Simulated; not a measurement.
Values are calculated unless marked as measured or tabulated.
Cm20+, configuration [Kr] 4d10 4f14 5s2 5p5.5 5d8 6p0.5 (fractional occupations, a model configuration). Code: a radial shooting solver on a logarithmic mesh with Libxc functionals. Model: Dirac Kohn-Sham, PBE, spin-unpolarised, spherical densities, point nucleus; open shells are shared between the two j in proportion to 2j + 1.

Radial electron density D(r) = 4 pi r^2 rho(r):

r (bohr)   D(r) (e/bohr)
0.0006021          15.50
0.0006898          18.50
0.0007966          22.25
0.0009127          26.40
0.001054           31.54
0.001217           37.52
0.001395           44.01
0.001611           51.82
0.001845           60.10
0.002131           69.82
0.002461           80.41
0.00282            91.08
0.003256           102.8
0.003731           113.9
0.004309           125.2
0.004976           135.4
0.005701           143.4
0.006584           149.5
0.007543           152.5
0.008711           152.4
0.01006            149.3
0.01153            144.4
0.01331            138.5
0.01525            134.1
0.01761            133.0
0.02034            137.2
0.0233             146.6
0.02691            160.6
0.03083            174.5
0.03561            185.2
0.04113            187.5
0.04712            180.7
0.05441            167.4
0.06284            155.4
0.072              152.6
0.08315            161.4
0.09526            175.4
0.11               183.8
0.1271             175.2
0.1456             152.3
0.1681             126.5
0.1926             115.3
0.2224             121.4
0.2569             132.8
0.2943             131.5
0.3399             110.9
0.3894             82.32
0.4497             57.47
0.5194             45.02
0.595              40.33
0.6872             34.84
0.7873             26.17
0.9093             15.74
1.05               7.652
1.203              3.296
1.389              1.207
1.592             0.4284
1.838             0.1206
2.123            0.02496
2.432           0.003817
2.809          0.0003165

D(r) has 4 maxima, at r = 0.00811, 0.0395, 0.111, 0.272 bohr, and minima at 0.0169, 0.0697, 0.196 bohr, inside which lie 2.09, 10.86, 30.18 electrons.

The run behind this needed 0.29 s of wall time on one thread (processor not recorded).
